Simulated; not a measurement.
Polarisabilities and homonuclear dispersion coefficients (atomic units). Code: a radial shooting solver on a logarithmic mesh with Libxc functionals. Model: non-relativistic Kohn-Sham, LDA (Slater exchange, Perdew-Wang correlation), spin-unpolarised, spherical densities, point nucleus. Response by self-consistent Sternheimer equations with the Hartree and adiabatic LDA kernel. "Uncoupled" leaves out the induced potential. Quadrupole and octupole values are given only where no p, d or f shell is open. The Sternheimer factor gamma scales a distant field gradient at the nucleus by 1 - gamma.

| species | configuration | alpha1 (bohr^3) | alpha1, uncoupled | alpha2 (bohr^5) | alpha3 (bohr^7) | C6 | C8 | Sternheimer gamma | recommended alpha1 |
|---|---|---|---|---|---|---|---|---|---|
| Ca | [Ar] 4s2 | 148.6 | 277.5 | 3307 | 72690 | 1991 | 221800 | 4.09 | 160.8 +/- 4 |
| P3+ | [Ne] 3s2 | 6.485 | 11.00 | 13.60 | 46.07 | 16.05 | 217.6 | -0.719 | - |
| Zn+ | [Ar] 3d10 4s1 | 16.57 | 24.46 | 74.22 | 695.7 | 69.14 | 1818 | -9.83 | - |
| F+ | [He] 2s2 2p4 | 1.889 | 2.352 | - | - | 3.568 | - | - | - |
| P2+ | [Ne] 3s2 3p1 | 9.124 | 15.49 | - | - | 32.71 | - | - | - |
| Sb | [Kr] 4d10 5s2 5p3 | 50.90 | 80.25 | - | - | 570.6 | - | - | 43 +/- 2 |

Recommended values: Schwerdtfeger and Nagle, table of static dipole polarisabilities (2023 update), measured or computed.

Beside tabulated values, note that relativity, absent from the non-relativistic runs, is large for the heavy elements, and spin-unpolarised runs miss the spin-polarisation part of the exchange energy of open shells.

Cost: 6 timed runs behind this needed 0.14 to 0.66 s of wall time each (median 0.27 s), on one thread (processor not recorded).
